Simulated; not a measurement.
Reactions of AlBFH₃O₂, SMILES `B[O][Al]([OH])[F]`.

Gas-phase electronic energies from the program, PBE0-D4/def2-TZVP geometries. CCSD(T)/CBS adds triple-zeta CCSD(T) − MP2 to the extrapolated MP2 energy (def2 sets, frozen cores). This one scheme is used for every species. Functionals use def2-TZVPP. def2 core potentials past Kr. For Se, Te outer-core shells are correlated without core-valence functions, which leaves a few kJ/mol of doubt a bond. Scalar relativity is left out up to krypton. One conformer a species, not always the lowest. Close contacts that the SMILES don't draw, and that count in the energies: Se···Al 2.74 Å in `[OH][Al]([F])[CH2][SeH]`; Cl···Al 2.59 Å in `[OH][Al]([F])[CH2]Cl`.

```tsv
reaction	CCSD(T)/CBS(def2) (kcal/mol)
`B[O][Al]([OH])[F]` + H₂ → BH₃ + `[OH][Al]([OH])[F]`	29.7
`B[O][Al]([OH])[F]` + `CS[SiH2]O` → `BO[SiH2]SC` + `[OH][Al]([OH])[F]`	0.9
`B[O][Al]([OH])[F]` + `S[SiH2]C[SeH]` → `[OH][Al]([F])[CH2][SeH]` + `BO[SiH2]S`	5.6
`B[O][Al]([OH])[F]` + `FC(F)(F)C1=CC(C(F)(F)F)=[O+][Al-]([Cl])([Cl])[O]1` → `[OH][Al-]1([F])[O]C(C(F)(F)F)=CC(C(F)(F)F)=[O+]1` + `B[O][Al]([Cl])[Cl]`	0.1
`B[O][Al]([OH])[F]` + `C=CS[SiH3]` → `BSC=C` + `[OH][Al]([F])[O][SiH3]`	-5.7
`B[O][Al]([OH])[F]` + `FC([SiH3])S` → `BSC(F)[SiH3]` + `[OH][Al]([OH])[F]`	?
`B[O][Al]([OH])[F]` + H₂Te → `B[TeH]` + `[OH][Al]([OH])[F]`	?
`B[O][Al]([OH])[F]` + `FCCCl` → `[OH][Al]([F])[CH2]Cl` + `BOCF`	?
`B[O][Al]([OH])[F]` + `C[NH][ZnH]` → `B[N](C)[ZnH]` + `[OH][Al]([OH])[F]`	-6.2
```

Q: Fill in the missing values. (Best estimate.)

A: the program gave: `B[O][Al]([OH])[F]` + `FC([SiH3])S` → `BSC(F)[SiH3]` + `[OH][Al]([OH])[F]`: +10.1 kcal/mol; `B[O][Al]([OH])[F]` + H₂Te → `B[TeH]` + `[OH][Al]([OH])[F]`: +13.4 kcal/mol; `B[O][Al]([OH])[F]` + `FCCCl` → `[OH][Al]([F])[CH2]Cl` + `BOCF`: +38.0 kcal/mol.

Largest T1 diagnostic: 0.016, for `B[N](C)[ZnH]`.

Wall-clock times of runs on species here (2 to 18 atoms): PBE0-D4/def2-TZVPP single point (24 runs), 0.05 to 6 s each on 2 to 11 threads, plus one NVIDIA H100 GPU for 2 of the runs; PBE0-D4/def2-TZVP vibrational analysis (18 runs), 0.15 s to 3.6 min each on 2 to 4 threads. They ran on various AMD EPYC, Arm Neoverse and Intel Xeon processors (where recorded). Some hosts were shared, so the times are rough. The program was a development build.
